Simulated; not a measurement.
Reactions of C₂H₇BSe (`B[Se]CC`).

Calculated with an electronic-structure code (gas phase, PBE0-D4/def2-TZVP geometries, no zero-point term in ΔE). CCSD(T)/CBS adds triple-zeta CCSD(T) − MP2 to the extrapolated MP2 energy (def2 sets, frozen cores). This one scheme is used for every species. def2 core potentials past Kr. For Ge, I, Se outer-core shells are correlated without core-valence functions, which leaves a few kJ/mol of doubt a bond. Scalar relativity is left out up to krypton. Each species was taken in one conformer, which may not be the lowest. Close contacts that the SMILES don't draw, and that count in the energies: O···B 1.66 Å in `BC(C)(C)O`; H···Al 1.94 Å in `B[Se][AlH][CH3]`.

```csv
reaction,CCSD/CBS(def2) (kJ/mol),CCSD(T)/CBS(def2) (kJ/mol)
`B[Se]CC` + `C[SiH](N)Cl` → `CC[SeH]` + `BC[SiH](N)Cl`,83,86
`B[Se]CC` + `CC(C)(C)O` → `BC(C)(C)O` + `CC[Se]C`,111,109
`B[Se]CC` + `O=C[SeH]` → `B[Se]C=O` + `CC[SeH]`,6,7
`B[Se]CC` + `C[SiH2][GeH2][F]` → `CC[Se][SiH2]C` + `[BH2][GeH2][F]`,57,61
`B[Se]CC` + `CNC(C)O` → `CC[Se]C` + `BNC(C)O`,-86,-84
`B[Se]CC` + `[CH3][AlH][SiH2]F` → `B[Se][AlH][CH3]` + `CC[SiH2]F`,-172,-174
`B[Se]CC` + `FCc1ccccc1` → `B[Se]CF` + `CCc1ccccc1`,11,11
`B[Se]CC` + H–F → `BF` + `CC[SeH]`,-42,-37
`B[Se]CC` + `[CH3][Al]([F])[I]` → `CC[Se]BF` + `[CH3][AlH][I]`,68,69
`B[Se]CC` + `C=CCN[SiH3]` → `BCN[SiH3]` + `C=C[Se]CC`,105,106
```

Largest T1 diagnostic: 0.016, for `B[Se]C=O`.

Wall-clock times of runs on species here: PBE0-D4/def2-TZVP vibrational analysis (18 runs), 1.2 s to 10 min each. They ran on 2 to 4 threads of various AMD EPYC, Arm Neoverse and Intel Xeon processors (where recorded), plus one NVIDIA H100 GPU for 2 of the runs. Some shared hosts and GPUs; development build.
